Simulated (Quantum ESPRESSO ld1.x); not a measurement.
Values are calculated unless marked as measured or tabulated.
Species: Es+. Configuration: [Rn] 5f10 6d1 7s1 (not the ground configuration). Code: ld1.x of Quantum ESPRESSO 7.5. Model: Dirac Kohn-Sham, relativistic LDA (MacDonald-Vosko exchange, VWN5 correlation), spin-unpolarised, spherical densities, point nucleus; open shells are shared between the two j in proportion to 2j + 1.

Normalised radial functions P(r) = r R(r) (large component), r in bohr:

r            7s1/2    6d3/2    6d5/2
0.0005069   0.0196   0.0000   0.0000
0.0006981   0.0238   0.0000   0.0000
0.0009537   0.0285   0.0000   0.0000
0.001313    0.0339   0.0001   0.0000
0.001794    0.0394   0.0001   0.0000
0.002471    0.0447   0.0002   0.0001
0.003376    0.0485   0.0004   0.0002
0.004649    0.0494   0.0008   0.0004
0.006351    0.0451   0.0017   0.0009
0.008746    0.0327   0.0036   0.0022
0.01204     0.0101   0.0075   0.0050
0.01646    -0.0209   0.0149   0.0107
0.02266    -0.0544   0.0292   0.0224
0.03096    -0.0728   0.0525   0.0425
0.04263    -0.0546   0.0868   0.0738
0.05824     0.0082   0.1222   0.1089
0.08021     0.0845   0.1341   0.1267
0.1096      0.0916   0.0841   0.0898
0.1509     -0.0179  -0.0433  -0.0232
0.2078     -0.1352  -0.1709  -0.1508
0.2839     -0.0677  -0.1507  -0.1532
0.391       0.1444   0.0646   0.0340
0.5341      0.1659   0.2698   0.2412
0.7356     -0.1121   0.2030   0.2148
1.005      -0.3086  -0.1310  -0.0773
1.384      -0.1145  -0.4906  -0.4274
1.891       0.3075  -0.6561  -0.6181
2.604       0.6070  -0.6089  -0.6097
3.585       0.5799  -0.4265  -0.4547
4.898       0.3396  -0.2225  -0.2546
6.746       0.1124  -0.0748  -0.0934
9.215       0.0195  -0.0148  -0.0206

7s1/2: eigenvalue -10.591 eV, 6 radial nodes at r = 0.0134, 0.0564, 0.145, 0.316, 0.659, 1.51 bohr, <r> = 3.38 bohr, 90 % of the charge inside 4.89 bohr. 6d3/2: eigenvalue -8.447 eV, 3 radial nodes at r = 0.137, 0.361, 0.903 bohr, <r> = 2.66 bohr, 90 % of the charge inside 4.14 bohr. 6d5/2: eigenvalue -7.681 eV, 3 radial nodes at r = 0.143, 0.374, 0.938 bohr, <r> = 2.83 bohr, 90 % of the charge inside 4.42 bohr.

The calculation behind this took 2.2 s (wall time) on one thread (processor not recorded).
